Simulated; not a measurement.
Ti2+, 20 electrons, occupied as [Ne] 3p6 3d2 4d2 (not the ground configuration). All-electron calculation, non-relativistic Kohn-Sham, LDA (Slater exchange, Perdew-Wang correlation), spin-unpolarised, spherical densities, point nucleus. Program: a radial shooting solver on a logarithmic mesh with Libxc functionals.

Unscreened Slater integrals over Kohn-Sham orbitals (hartree). Empty in this configuration: 3s.

| integral | value |
|---|---|
| F0(4d,4d) | 0.23885 |
| F2(4d,4d) | 0.12472 |
| F4(4d,4d) | 0.083971 |
| F0(4d,3d) | 0.31618 |
| F2(4d,3d) | 0.066184 |
| F4(4d,3d) | 0.030153 |
| G0(4d,3d) | 0.024895 |
| G2(4d,3d) | 0.026979 |
| G4(4d,3d) | 0.020047 |
| F0(4d,3p) | 0.31946 |
| F2(4d,3p) | 0.059567 |
| G1(4d,3p) | 0.024308 |
| G3(4d,3p) | 0.019447 |
| F0(4d,2p) | 0.34866 |
| F2(4d,2p) | 0.026111 |
| G1(4d,2p) | 0.019920 |
| G3(4d,2p) | 0.011384 |
| F0(4d,3s) | 0.32109 |
| G2(4d,3s) | 0.022613 |
| F0(3d,3d) | 0.79535 |
| F2(3d,3d) | 0.38249 |
| F4(3d,3d) | 0.24104 |
| F0(3d,3p) | 0.83194 |
| F2(3d,3p) | 0.40429 |
| G1(3d,3p) | 0.49966 |
| G3(3d,3p) | 0.30694 |
| F0(3d,2p) | 1.0802 |
| F2(3d,2p) | 0.20745 |
| G1(3d,2p) | 0.15099 |
| G3(3d,2p) | 0.085608 |
| F0(3d,3s) | 0.84935 |
| G2(3d,3s) | 0.38427 |
| F0(3p,3p) | 0.87828 |
| F2(3p,3p) | 0.44327 |
| F0(3p,2p) | 1.1891 |
| F2(3p,2p) | 0.23818 |
| G0(3p,2p) | 0.094715 |
| G2(3p,2p) | 0.098433 |
| F0(3p,3s) | 0.89697 |
| G1(3p,3s) | 0.59738 |
| F0(2p,2p) | 3.1450 |
| F2(2p,2p) | 1.4754 |
| F0(2p,3s) | 1.2179 |
| G1(2p,3s) | 0.10217 |
| F0(3s,3s) | 0.91744 |

Derived for the open shells (J is the average intra-shell exchange parameter used in DFT+U). 3d: Racah B = F2/49 - 5 F4/441 = 0.005073 hartree, C = 35 F4/441 = 0.01913 hartree, C/B = 3.77, F4/F2 = 0.630, J = (F2 + F4)/14 = 0.04454 hartree. 4d: Racah B = F2/49 - 5 F4/441 = 0.001593 hartree, C = 35 F4/441 = 0.006664 hartree, C/B = 4.18, F4/F2 = 0.673, J = (F2 + F4)/14 = 0.01491 hartree.

The run behind this took 0.05 s on one thread (processor not recorded).
